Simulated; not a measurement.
Reactions of `[NH2][SnH]([OH])[Cl]`.

Calculated with an electronic-structure code (gas phase, PBE0-D4/def2-TZVP geometries, no zero-point term in ΔE). CCSD(T)/CBS is the MP2 limit (def2-TZVPP, def2-QZVPP) plus CCSD(T) − MP2 in def2-TZVPP, frozen cores. Functionals use def2-TZVPP. def2 core potentials past Kr. For Sn outer-core shells are correlated without core-valence functions, which leaves a few kJ/mol of doubt a bond. Scalar relativity is left out up to krypton. One conformer a species, not always the lowest.

```tsv
reaction	CCSD(T)/CBS(def2) (kcal/mol)
`[NH2][SnH]([OH])[Cl]` + `C[CH2][Zn][CH3]` → `[CH3][SnH]([NH2])[OH]` + `[CH3][Zn][CH2]Cl`	28.2
`[NH2][SnH]([OH])[Cl]` + `CCOC(F)F` → `[NH2][SnH]([F])[Cl]` + `CCOC(O)F`	-6.8
`[NH2][SnH]([OH])[Cl]` + `CO[SiH](N)Cl` → `C[O][SnH]([OH])[Cl]` + `N[SiH](N)Cl`	?
`[NH2][SnH]([OH])[Cl]` + `BCOC` → `[NH2][SnH2][Cl]` + `BCOCO`	18.7
```

(1) Fill in the missing values. (An estimate is asked.)

Largest T1 diagnostic: 0.013, for `C[O][SnH]([OH])[Cl]`.

Results:

(1) Computed: `[NH2][SnH]([OH])[Cl]` + `CO[SiH](N)Cl` → `C[O][SnH]([OH])[Cl]` + `N[SiH](N)Cl`: +4.9 kcal/mol.

Wall times of runs on species here: PBE0-D4/def2-TZVP vibrational analysis (7 runs), 99 s to 3.2 min each. They ran on 2 to 4 threads of AMD EPYC 7R13 or Arm Neoverse V1 (where recorded), plus one NVIDIA H100 GPU for one of the runs. Some shared hosts and GPUs; development build.
